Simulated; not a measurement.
Compare A (`[SiH3]C1=NC1`) with its isomer B (`C#CN[SiH3]`).

Isolated molecules relaxed with PBE0-D4/def2-TZVP; ΔE leaves out vibrations. CCSD(T)/CBS adds triple-zeta CCSD(T) − MP2 to the extrapolated MP2 energy (def2 sets, frozen cores). DFT in def2-TZVPP. B3LYP here is the variant with VWN-RPA as its local correlation; programs differ in this.

Question: Which is lower in electronic energy at CCSD(T)/CBS, and by how much? (Best estimate.)

Answer: Computed: B, by 59.3 kJ/mol.

Question: Give E(B) − E(A) in kJ/mol with CCSD(T)/def2-TZVPP, CCSD(T)/def2-SVP, r2SCAN-D4, CCSD/def2-TZVPP, B3LYP-D4, PBE0-D4, B2PLYP. (Best estimate.)

Answer: Computed: CCSD(T)/def2-TZVPP -53.0, CCSD(T)/def2-SVP -36.3, r2SCAN-D4 -50.8, CCSD/def2-TZVPP -58.0, B3LYP-D4 -65.4, PBE0-D4 -47.0, B2PLYP -64.5. None reverses the order clearly.

Question: Does the order hold for the free energy at 298.15 K (harmonic terms from PBE0-D4)? (Estimate.)

Answer: the program gave: Yes: G(B) − G(A) = -64.0 kJ/mol.

Largest T1 diagnostic: 0.012.

At CCSD(T), def2-SVP lies +23.0 kJ/mol from the extrapolated value and def2-TZVPP +6.3 kJ/mol. Leaving LDA and LC-ωPBE aside and taking each functional with its dispersion term where it has one, the values, not all of them listed here, spread over 37.1 kJ/mol, from BHLYP-D4 to revPBE-D4. LDA lies −13.3 kJ/mol from PBE without D4.

Wall times of runs on species here (9 atoms): revPBE-D4/def2-TZVPP single point (2 runs), 1.1 to 1.7 s each; LC-wPBE/def2-TZVPP single point (2 runs), 1.7 to 2.4 s each; r2SCAN-D4/def2-TZVPP single point (2 runs), 2.5 to 3.8 s each; PBE0-D4/def2-TZVP vibrational analysis (2 runs), 68 to 92 s each. They ran on 2 threads of AMD EPYC 7B13 or Intel Xeon 6975P-C. The hosts were shared, so the times are rough. The program was a development build.
